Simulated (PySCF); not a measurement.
Intended: C₂H₂F₂, charge -1, doublet, at a GFN2-xTB geometry (a state made from the parent by changing its charge; the spin is typed, not shown lowest) (in this run its highest filled SCF level lies above zero, so its values depend strongly on the basis, on diffuse functions most of all), PySCF with PBE/6-31G*, TDA.

PySCF was given this input:
```python
from pyscf import gto, scf, dft, tdscf

mol = gto.Mole()
mol.atom = '''
    C     1.386014   -0.190232   -0.244704
    C     0.087406   -0.007333    0.357351
    F    -0.857850   -1.016434   -0.017975
    F    -0.557620    1.206786   -0.045786
    H     2.070851    0.635785   -0.062272
    H     1.827863   -1.163555   -0.039764
'''
mol.basis = '6-31g*'
mol.charge = -1
mol.spin = 1
mol.verbose = 4
mol.build()

mf = dft.UKS(mol)
mf.xc = 'pbe'
mf.kernel()
td = mf.TDA()
td.nstate = 5
td.kernel()
td.analyze()
```

It wrote (shortened):

```
PySCF version 2.14.0

[INPUT] verbose = 4
[INPUT] num. atoms = 6
[INPUT] num. electrons = 33
[INPUT] charge = -1
[INPUT] spin (= nelec alpha-beta = 2S) = 1
[INPUT] symmetry False subgroup None
[INPUT] Mole.unit = angstrom
[INPUT] Symbol           X                Y                Z      unit          X                Y                Z       unit  Magmom
[...]
nuclear repulsion = 111.476500689955
number of shells = 28
number of NR pGTOs = 116
number of NR cGTOs = 60
basis = 6-31g*
ecp = {}

******** <class 'pyscf.dft.uks.UKS'> ********
method = UKS
initial guess = minao
damping factor = 0
level_shift factor = 0
DIIS = <class 'pyscf.scf.diis.CDIIS'>
diis_start_cycle = 1
diis_space = 8
diis_damp = 0
SCF conv_tol = 1e-09
SCF conv_tol_grad = None
SCF max_cycles = 50
direct_scf = True
direct_scf_tol = 1e-13
number electrons alpha = 17  beta = 16
XC library pyscf.dft.libxc version 7.1.2
    S. Lehtola, C. Steigemann, M. J. T. Oliveira, and M. A. L. Marques,  SoftwareX 7, 1–5 (2018)
XC functionals = pbe
    J. P. Perdew, K. Burke, and M. Ernzerhof,  Phys. Rev. Lett. 77, 3865 (1996)
    J. P. Perdew, K. Burke, and M. Ernzerhof,  Phys. Rev. Lett. 78, 1396 (1997)
    J. P. Perdew, K. Burke, and M. Ernzerhof,  Phys. Rev. Lett. 77, 3865 (1996)
    J. P. Perdew, K. Burke, and M. Ernzerhof,  Phys. Rev. Lett. 78, 1396 (1997)
radial grids:
    Treutler-Ahlrichs [JCP 102, 346 (1995); DOI:10.1063/1.469408] (M4) radial grids

becke partition: Becke, JCP 88, 2547 (1988); DOI:10.1063/1.454033
pruning grids: <function nwchem_prune>
grids dens level: 3
symmetrized grids: False
atomic radii adjust function: <function treutler_atomic_radii_adjust>
small_rho_cutoff = 0
Set gradient conv threshold to 3.16228e-05
tot grids = 76376
init E= -276.846352658417

cycle= 1 E= -276.551764364432  delta_E= 0.295  |g|= 0.596  |ddm|= 1.74
cycle= 2 E= -276.299451942059  delta_E= 0.252  |g|= 0.99  |ddm|= 1.34
cycle= 3 E= -276.673470392884  delta_E= -0.374  |g|= 0.17  |ddm|= 0.905
cycle= 4 E= -276.689907334848  delta_E= -0.0164  |g|= 0.0307  |ddm|= 0.24
cycle= 5 E= -276.69006792895  delta_E= -0.000161  |g|= 0.0269  |ddm|= 0.0619
cycle= 6 E= -276.690419366659  delta_E= -0.000351  |g|= 0.00311  |ddm|= 0.0297
cycle= 7 E= -276.690424271311  delta_E= -4.9e-06  |g|= 0.00037  |ddm|= 0.00387
cycle= 8 E= -276.69042435436  delta_E= -8.3e-08  |g|= 0.000143  |ddm|= 0.000854
cycle= 9 E= -276.690424366417  delta_E= -1.21e-08  |g|= 1.95e-05  |ddm|= 0.000321
cycle= 10 E= -276.690424366728  delta_E= -3.11e-10  |g|= 5.26e-06  |ddm|= 6.01e-05
Extra cycle  E= -276.690424366727  delta_E= 1.59e-12  |g|= 6.2e-06  |ddm|= 1.71e-05
converged SCF energy = -276.690424366727  <S^2> = 0.75206664  2S+1 = 2.0020656
<class 'pyscf.tdscf.uks.TDA'> does not have attributes  nstate

******** <class 'pyscf.tdscf.uks.TDA'> for <class 'pyscf.dft.uks.UKS'> ********
nstates = 3
deg_eia_thresh = 1.000e-03
wfnsym = None
conv_tol = 1e-05
eigh lindep = 1e-12
eigh level_shift = 0
eigh max_cycle = 100

Excitation energies (eV)
[4.18606467 4.51829759 4.6110863 ]

** Excitation energies and oscillator strengths **
Excited State   1:      4.18606 eV    296.18 nm  f=0.0723
      17a ->   19a     -0.38061
      17a ->   20a     -0.20400
      16b ->   17b     -0.88492
Excited State   2:      4.51830 eV    274.40 nm  f=0.0086
      17a ->   18a      0.99329
Excited State   3:      4.61109 eV    268.88 nm  f=0.0239
      17a ->   19a      0.91718
      17a ->   20a     -0.13034
      16b ->   17b     -0.34563
      16b ->   19b      0.10480

** Transition electric dipole moments (AU) **
state          X           Y           Z        Dip. S.      Osc.
  1         0.6278     -0.0916     -0.5498      0.7048      0.0723
  2         0.0369      0.2757     -0.0032      0.0774      0.0086
  3         0.3894     -0.0554     -0.2375      0.2111      0.0239

** Transition velocity dipole moments (imaginary part, AU) **
state          X           Y           Z        Dip. S.      Osc.
  1        -0.0107      0.0017      0.0235      0.0007      0.0029
  2         0.0010      0.0075     -0.0001      0.0001      0.0002
  3         0.0229     -0.0024      0.0583      0.0039      0.0154

** Transition magnetic dipole moments (imaginary part, AU) **
state          X           Y           Z
  1        -0.0044     -0.0326      0.0004
  2         0.2567     -0.0342      0.0497
  3         0.0288      0.2123     -0.0026
```

Task: Why isn't this the intended calculation, and what should change?

Result: td.nstate is no attribute, so the default of three states ran. The run ends without an error and gives excitation energies of 4.19, 4.52, 4.61 eV, where the correct input gives 4.19, 4.52, 4.61, 6.39, 6.67 eV. Mend: td.nstates.
```diff
 td = mf.TDA()
-td.nstate = 5
+td.nstates = 5
 td.kernel()
```
